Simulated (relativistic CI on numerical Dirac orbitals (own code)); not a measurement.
**Sensitivity of the levels of Rg33+ to α and to the nuclear radius**

Calculated at this level of theory: Dirac-Coulomb-Breit CI, orbitals from a KLI potential per configuration, derivatives by finite differences, unscaled Slater integrals, QED left out (own radial code, finite nucleus).

CI space (outside the closed core [Kr] 4d10 4f14 5s2): 5p⁶5d¹⁰, 5p⁶5d⁹5f, 5p⁶5d⁹6s, 5p⁵5d¹⁰5f, 5p⁶5d⁹6p. Double excitations out of closed p, d and f shells are left out; levels of such configurations are missing from the list, as are those of other unlisted configurations, and high levels can miss mixing partners.

With x = (α/α₀)² − 1 an excitation energy changes as ω = ω₀ + qx; K = 2q/ω₀ is the relative enhancement. Terms are leading LS components, so labels can repeat. The field-shift factor is F = δν/δ⟨r²⟩ for the transition from the lowest level.

Lowest level 5p⁶5d¹⁰ ¹S0.

| Level | ω₀ (cm⁻¹) | q (cm⁻¹) | K | F (GHz/fm²) |
| --- | --- | --- | --- | --- |
| 5p⁶5d⁹5f ³P°0 | 1547790 | -10410 | -0.0134 | 265 |
| 5p⁶5d⁹5f ³P°1 | 1569243 | -5449 | -0.00695 | 270 |
| 5p⁶5d⁹5f ³H°5 | 1596617 | -11360 | -0.0142 | 270 |
| 5p⁶5d⁹5f ³D°2 | 1599250 | -8891 | -0.0111 | 273 |
| 5p⁶5d⁹5f ³F°3 | 1617665 | -10170 | -0.0126 | 274 |
| 5p⁶5d⁹5f ³G°4 | 1621694 | -11120 | -0.0137 | 272 |
| 5p⁶5d⁹5f ³H°6 | 1652164 | 47650 | 0.0577 | 307 |
| 5p⁶5d⁹5f ¹D°2 | 1658603 | 47610 | 0.0574 | 307 |
| 5p⁶5d⁹5f ³F°4 | 1683816 | 47540 | 0.0565 | 310 |
| 5p⁶5d⁹5f ³G°5 | 1695879 | 47010 | 0.0554 | 311 |
| 5p⁶5d⁹5f ³D°3 | 1703112 | 46500 | 0.0546 | 311 |
| 5p⁶5d⁹5f ³D°1 | 1753812 | 115600 | 0.132 | 333 |
| 5p⁶5d⁹6s ³D3 | 1834945 | -1.638e+06 | -1.78 | 11400 |

At this charge energies of transitions that change n are usually good to better than 1 %, and those within a shell (Δn = 0) to a few per cent.
